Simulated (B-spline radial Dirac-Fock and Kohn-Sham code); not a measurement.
# Energy-loss ionisation edge N2 (4p1/2) of Sg

System: the free seaborgium atom, configuration [Rn] 5f14 6d4 7s2 (predicted ground configuration). The computed values come from a radial atomic solver: the first Born approximation with generalised oscillator strengths from a Dirac-Hartree-Slater potential (longitudinal and transverse terms; continuum final states only, so no white lines or fine structure). The edge is taken at 2202.9 eV (orbital energy of the model).

Input of the calculation (task.json; shells as n, l, electrons):

```json
{"items": [{
  "Z": 106,
  "q": 0,
  "cfg": [[1, 0, 2], [2, 0, 2], [2, 1, 6], [3, 0, 2], [3, 1, 6], [3, 2, 10], [4, 0, 2], [4, 1, 6], [4, 2, 10], [4, 3, 14], [5, 0, 2], [5, 1, 6], [5, 2, 10], [5, 3, 14], [6, 0, 2], [6, 1, 6], [6, 2, 4], [7, 0, 2]],
  "A": 269,
  "rrms": 5.9666,
  "do": "eels",
  "beams": [[60, 20], [60, 100], [80, 50], [100, 5], [100, 100], [120, 5], [120, 10], [200, 5], [200, 10], [200, 20], [300, 5], [300, 10], [300, 50], [300, 100]]
}]}
```

Command: `python xray2_run.py task.json out`

Generalised oscillator strength df/dE of the whole subshell in 10⁻³ per eV, against momentum transfer:

```tsv
q (1/a₀)	15 eV above	40 eV above	100 eV above	250 eV above
0.0400	0.0900	0.0911	0.0895	0.0891
0.0527	0.0900	0.0911	0.0895	0.0891
0.0695	0.0900	0.0912	0.0895	0.0891
0.0916	0.0900	0.0912	0.0895	0.0891
0.121	0.0901	0.0912	0.0896	0.0891
0.159	0.0901	0.0913	0.0896	0.0892
0.210	0.0901	0.0913	0.0897	0.0893
0.277	0.0902	0.0915	0.0899	0.0894
0.365	0.0903	0.0917	0.0902	0.0897
0.481	0.0905	0.0922	0.0907	0.0902
0.634	0.0910	0.0929	0.0916	0.0910
0.836	0.0917	0.0942	0.0932	0.0924
1.10	0.0929	0.0964	0.0959	0.0950
1.45	0.0951	0.100	0.101	0.0996
1.91	0.0989	0.106	0.109	0.108
2.52	0.106	0.116	0.124	0.124
3.33	0.117	0.132	0.149	0.153
4.39	0.138	0.154	0.191	0.205
5.78	0.172	0.183	0.253	0.287
7.62	0.213	0.217	0.318	0.385
10.0	0.224	0.230	0.334	0.422
13.2	0.161	0.177	0.246	0.317
17.5	0.0657	0.0774	0.104	0.135
23.0	0.0135	0.0176	0.0229	0.0294
30.3	0.00163	0.00263	0.00326	0.00389
40.0	0.000532	0.000648	0.000704	0.000764
```

As q goes to zero the values tend to the optical oscillator strength. At 250 eV above the edge the largest value on this grid is at q = 10.0 per a₀; a free electron at rest would take up the loss of 2453 eV at q = 13.4 per a₀, where the Bethe ridge forms once the loss is well above the edge energy.
